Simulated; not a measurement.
Spin polarisation of the 5f7 shell in Am. Start: [Rn] 5f(up 3.5, down 3.5) 7s2; electrons of 5f are moved from spin down to spin up, other shells keep equal spins. Method: scalar-relativistic Kohn-Sham, PBE, spin-polarised, spherical densities, point nucleus; computed with a radial shooting solver on a logarithmic mesh with Libxc functionals.

moment (Bohr magnetons)	E - E(0) (eV)	e(5f up) (eV)	e(5f down) (eV)	7s down minus up (eV)	6p down minus up (eV)
0	0.000	-2.530	-2.530	0.000	0.000
1	-0.132	-2.781	-2.255	0.061	0.397
2	-0.526	-3.009	-1.958	0.122	0.794
3	-1.184	-3.213	-1.636	0.185	1.193
4	-2.103	-3.389	-1.290	0.249	1.594
5	-3.283	-3.534	-0.916	0.316	1.998
6	-4.722	-3.641	-0.508	0.386	2.405
7	-6.416	-3.691	-0.055	0.462	2.815

At moment 7 the spin-polarisation energy is -6.416 eV and the 5f exchange splitting 3.636 eV, that is 0.519 eV per Bohr magneton; E = -I m^2/4 would give I = 0.524 eV.

Cost: 8 timed runs behind this needed 0.5 to 0.58 s of wall time each (median 0.53 s), on one thread (processor not recorded).
